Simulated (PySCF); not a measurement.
Geometry (Å), X unknown:
```tsv
atom	x	y	z
X1	0.75	1.36	0.48
H2	0.72	1.32	2.20
H3	2.36	1.33	-0.11
C4	-0.45	2.92	-0.36
H5	-0.09	3.90	-0.03
H6	-1.49	2.79	-0.04
H7	-0.40	2.86	-1.45
O8	-0.16	-0.30	-0.16
C9	0.29	-1.57	0.22
C10	-0.63	-2.62	-0.36
H11	1.33	-1.75	-0.12
H12	0.31	-1.68	1.33
H13	-0.30	-3.63	-0.08
H14	-1.65	-2.47	-0.01
H15	-0.63	-2.54	-1.46
```

Total charge 0, multiplicity 1, PBE0-D3(BJ)/def2-SVP geometry.

GIAO shieldings of the other atoms, PBE0, x2c-TZVPall-2c with free s on X and pcSseg-1 elsewhere, two-component X2C with screened spin–orbit coupling, gas phase (PySCF).

```csv
atoms,spin-free (ppm),with spin–orbit (ppm)
O8,302.8,309.6
C4,191.8,191.2
C9,118.2,118.6
C10,162.0,162.3
H2/H3,25.85,24.24
H5/H6/H7,30.83,30.71
H11/H12,27.49,27.49
H13/H14/H15,30.03,30.06
```

The difference holds spin–orbit coupling.

Question: What is X, and roughly what is its own shielding with spin–orbit coupling?

Answer: X is tin (Sn); σ = 3453 ppm at X1. The compound is `[H][Sn]([H])([CH3])[O]CC`, C$_{3}$H$_{10}$OSn.

Cost: of two timed runs behind this (inputs of 15 atoms), the shorter took 56 s of wall time and the longer 2.8 min, on one thread of Arm Neoverse V1. The hosts were shared with other jobs.
